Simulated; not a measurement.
Reactions of CH₆AlBSe (`[AlH2][BH]C[SeH]`).

Gas-phase electronic energies from the program, PBE0-D4/def2-TZVP geometries. CCSD(T)/CBS is the MP2 limit (def2-TZVPP, def2-QZVPP) plus CCSD(T) − MP2 in def2-TZVPP, frozen cores. This one scheme is used for every species. For Ge, Se outer-core shells are correlated without core-valence functions, which leaves a few kJ/mol of doubt a bond. Scalar relativity is left out up to krypton. One conformer a species, not always the lowest. Close contacts that the SMILES don't draw, and that count in the energies: Se···Al 2.75 Å in `[AlH2][BH]C[SeH]`.

(1) Order these by ΔE at CCSD(T)/CBS, lowest first. (An estimate is asked.)
A. `[AlH2][BH]C[SeH]` + `CC=N` → `CC(=N)[SeH]` + `C[BH][AlH2]`
B. `[AlH2][BH]C[SeH]` + `C[SiH2]C=N` → `N=C[SiH2][SeH]` + `CC[BH][AlH2]`
C. `[AlH2][BH]C[SeH]` + H₂Se → `[SeH][SeH]` + `C[BH][AlH2]`
D. `[AlH2][BH]C[SeH]` + `[CH3][GeH3]` → `[CH3][GeH2][BH][AlH2]` + `C[SeH]`
E. `[AlH2][BH]C[SeH]` + H–F → `F[BH][AlH2]` + `C[SeH]`
F. `[AlH2][BH]C[SeH]` + `C[SiH3]` → `[SiH3]CC[SeH]` + `[BH2][AlH2]`
G. `[AlH2][BH]C[SeH]` + `BN` → `NB[SeH]` + `C[BH][AlH2]`

Largest T1 diagnostic: 0.014, for `F[BH][AlH2]`.

Results:

(1) E (-23.0 kcal/mol), G (-19.4 kcal/mol), B (-8.9 kcal/mol), C (-4.3 kcal/mol), A (-0.2 kcal/mol), D (+6.3 kcal/mol), F (+18.5 kcal/mol).

Wall-clock times of runs on species here (2 to 12 atoms): PBE0-D4/def2-TZVPP single point (19 runs), 0.15 to 4.4 s each; PBE0-D4/def2-TZVP vibrational analysis (15 runs), 1.2 s to 3.8 min each. They ran on 2 to 4 threads of various AMD EPYC, Arm Neoverse and Intel Xeon processors (where recorded). Some hosts were shared with other jobs. The program was a development build.
